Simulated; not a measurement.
Cost and result for the atomization energy of CH6GeInN (10 atoms, 9 bonds).

```xyz
10

Ge    0.6856    0.5058   -0.9619
N    -0.3604   -0.1340    0.4694
C    -1.1234    0.6327    1.1135
In   -0.0848   -2.6282    0.9466
H     2.1528    0.2764   -0.6051
H     0.3699    2.0200   -1.0638
H     0.2464   -0.2303   -2.2260
H    -1.2358    1.7040    0.8987
H    -1.7199    0.2352    1.9414
H     1.0696   -2.3816   -0.5129
```

Total charge 0; spin multiplicity 1. Correlated methods include outer-core shells of Ge, In, which these sets cover unevenly. Scalar relativity is left out up to krypton. In: def2 effective core potential. The bonds changed during the relaxation, so this is another structure than the one it started from. Geometry: relaxed with PBE0-D4/def2-TZVP. Program: an electronic-structure code. All runs use 4 threads of a server CPU on a shared host. Times are those of one run each, without the atoms' runs, and a repeat can differ threefold. Electronic energies, without spin–orbit coupling; frozen cores. CCSD(T)/CBS adds CCSD(T) − MP2 in def2-TZVPP to the MP2 limit, and its time is that of the two runs behind it. T1 = 0.015. With those shells the extrapolation isn't a true limit. B3LYP takes the VWN-RPA correlation (the form of Gaussian; ORCA's B3LYP/G).

CCSD(T)/CBS is a level of theory with its own doubt, some kJ/mol a heavy atom from the limit and from the frozen cores, so smaller differences don't rank the functionals.

| level | functions | wall time | atomization (kcal/mol) | difference from CCSD(T)/CBS | per bond |
| --- | --- | --- | --- | --- | --- |
| LDA (SPW92)/def2-TZVPP | 244 | 1.4 s | 799.5 | 98.3 | 10.9 |
| BLYP-D4/def2-TZVPP | 244 | 1.8 s | 700.7 | -0.5 | -0.1 |
| PBE-D4/def2-TZVPP (with forces) | 244 | 1.9 s | 706.8 | 5.6 | 0.6 |
| CAM-B3LYP-D4/def2-TZVPP | 244 | 3 s | 701.8 | 0.6 | 0.1 |
| r2SCAN-D4/def2-TZVPP (with forces) | 244 | 3.6 s | 695.7 | -5.5 | -0.6 |
| B3LYP-D4/def2-TZVPP (with forces) | 244 | 3.7 s | 700.5 | -0.7 | -0.1 |
| r2SCANh-D4/def2-TZVPP | 244 | 4.1 s | 690.7 | -10.5 | -1.2 |
| PBE-QIDH/def2-TZVPP | 244 | 5 s | 686.9 | -14.3 | -1.6 |
| ωB97X-V/def2-TZVPP | 244 | 6 s | 702.5 | 1.3 | 0.1 |
| CCSD(T)/def2-SVP | 116 | 7.5 s | 657.3 | -43.9 | -4.9 |
| MP2/def2-QZVPP | 465 | 18 s | 692.5 | -8.7 | -1.0 |
| CCSD(T)/def2-TZVPP | 244 | 2.6 min | 683.7 | -17.5 | -1.9 |
| CCSD(T)/CBS(def2) | – | 2.9 min | 701.2 | 0.0 | 0.0 |

From PBE to PBE0 (25 % exact exchange), in def2-TZVPP and without D4, the atomization energy moves by −13.0 kcal/mol: exact exchange takes away binding that semilocal exchange gives to molecules. In def2-TZVPP, CCSD(T) changes the Hartree–Fock value by +203.0 kcal/mol (the triples alone add +11.8 kcal/mol) and MP2 changes it by +201.5 kcal/mol; breaking electron pairs costs correlation energy, which Hartree–Fock lacks. The D4 term adds +9.9 kcal/mol with B3LYP and +5.2 kcal/mol with PBE0; it sums over pairs of atoms, weighted by their polarisabilities, and B3LYP, whose exchange is more repulsive, gets the larger term.

Spin–orbit coupling would lower the free In atoms strongly, and the atomization energy with them, by more than many differences here. For some Ge, Se and Sn compounds the MP2-based and the directly extrapolated limit differ by 10 to 25 kJ/mol.
